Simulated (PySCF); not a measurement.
Identify the unknown among the candidates.

All candidates are C5H9NS.

| technique | computed result |
| --- | --- |
| Triplet | lowest triplet excitation (Tamm–Dancoff): 2.83 eV [TDA PBE0/def2-SVPD] |
| 1H NMR | chemical shifts (computed TMS as zero) by class: 8.18 (1 H), 7.11 (1 H), 6.33 (1 H), 3.82 (3 H), 1.78 (3 H) ppm [GIAO PBE0/pcSseg-1] |
| Rotational structure | rotational constants A, B, C: 4.032, 1.538, 1.129 GHz [GFN2-xTB] |
| NMR, other nuclei | isotropic shieldings of nuclei other than C and H, by class: -92 (1 N), 392 (1 S) ppm [GIAO PBE0/pcSseg-1] |
| UV, strongest line | among the 6 lowest singlet transitions: S4/S5 at 6.02 eV (206 nm, f = 0.169 summed over these states) [TDDFT PBE0/def2-SVPD] |
| Polarisability | 98.2 au [PBE0/def2-SVPD] |
| Dipole | 0.71 D [PBE0/def2-SVPD] |
| 13C NMR | chemical shifts (computed TMS as zero) by class: 159.7 (1 C), 158.1 (1 C), 118.7 (1 C), 45.1 (1 C), 26.6 (1 C) ppm [GIAO PBE0/pcSseg-1] |

The electronic properties come from PySCF, for the isolated species, density fitting. Levels stand in brackets. Isolated species at its GFN2-xTB geometry (one conformer only). NMR values are class means; diastereotopic atoms form classes of their own.

Task: Which candidate is it?
A. `C=CC(=S)N(C)C`
B. `C=C(/C=N\C)SC`
C. `CCSCCC#N`
D. `C/N=C/C=C\SC`

Result: D. It is `C/N=C/C=C\SC`. Numbering: `[CH3:1]/[N:2]=[CH:3]/[CH:4]=[CH:5]\[S:6][CH3:7]`. Its formula, C5H9NS, gives 2 degrees of unsaturation: 0 rings and 2 π bonds in the structure found. 5 carbons fall into 5 classes; from least to most shielded: imine carbon [C3] (159.7 ppm), alkene CH carbon [C5] (158.1 ppm), alkene CH carbon [C4] (118.7 ppm), N-methyl carbon [C1] (45.1 ppm), S-methyl carbon [C7] (26.6 ppm). Hydrogen classes from least to most shielded: 1 H on an imine carbon, C3 (8.18 ppm), 1 H on an alkene CH carbon, C5 (7.11 ppm), 1 H on an alkene CH carbon, C4 (6.33 ppm), 3 H on an N-methyl carbon, C1 (3.82 ppm, a mean of values up to 1.1 ppm apart in this geometry), 3 H on an S-methyl carbon, C7 (1.78 ppm, a mean of values up to 0.7 ppm apart in this geometry). The other shieldings belong to: -92 ppm, imine nitrogen [N2]; 392 ppm, sulfide sulfur [S6]. By its constants the optimised geometry is an asymmetric top.

The others, at the same levels:
- `CCSCCC#N` fails: its computed 13C shifts are 122.3 (1 C), 37.4 (1 C), 37.4 (1 C), 22.9 (1 C), 19.3 (1 C) ppm, 1H shifts are 2.68 (2 H), 2.57 (2 H), 2.37 (2 H), 1.31 (3 H) ppm and smallest rotational constant is 0.895 GHz (against 1.129 GHz).
- `C=C(/C=N\C)SC` fails: its computed 13C shifts are 164.7 (1 C), 147.5 (1 C), 121.9 (1 C), 43.9 (1 C), 20.2 (1 C) ppm, 1H shifts are 8.08 (1 H), 5.83 (1 H), 5.32 (1 H), 3.79 (3 H), 2.12 (3 H) ppm and lowest triplet excitation (Tamm–Dancoff) is 3.33 eV (against 2.83 eV).
- `C=CC(=S)N(C)C` fails: its computed 13C shifts are 203.7 (1 C), 141.7 (1 C), 137.5 (1 C), 44.0 (1 C), 39.6 (1 C) ppm, 1H shifts are 7.12 (1 H), 6.62 (1 H), 5.98 (1 H), 3.76 (3 H), 3.19 (3 H) ppm and rotational constant A is 2.920 GHz (against 4.032 GHz).

Each candidate is one conformer, not necessarily the lowest. The conformers computed, where there is a choice (atom-mapped SMILES and torsion angles):
- `[CH3:1]/[N:2]=[CH:3]/[CH:4]=[CH:5]\[S:6][CH3:7]`: N2–C3–C4–C5 1°, C4–C5–S6–C7 179°
- `[CH3:1][CH2:2][S:3][CH2:4][CH2:5][C:6]#[N:7]`: C1–C2–S3–C4 68°, C2–S3–C4–C5 -102°, S3–C4–C5–C6 177°
- `[CH2:1]=[C:2](/[CH:3]=[N:4]\[CH3:5])[S:6][CH3:7]`: C1–C2–C3–N4 -57°, C1–C2–S6–C7 147°
- `[CH2:1]=[CH:2][C:3](=[S:4])[N:5]([CH3:6])[CH3:7]`: C1–C2–C3–S4 -26°, C2–C3–N5–C6 172°

Time and hardware: 8 timed runs behind this (inputs of 16 atoms) took 11 to 78 s of wall time each (median 62 s), on one thread of various AMD EPYC and Arm Neoverse processors (where recorded). For example: PBE0/pcSseg-1 NMR shielding (4 runs), 11 to 70 s each; TDDFT PBE0/def2-SVPD (2 runs), 67 to 73 s each. The times give a sense of scale, and aren't a controlled comparison. Some hosts were shared with other jobs, which can slow a run.
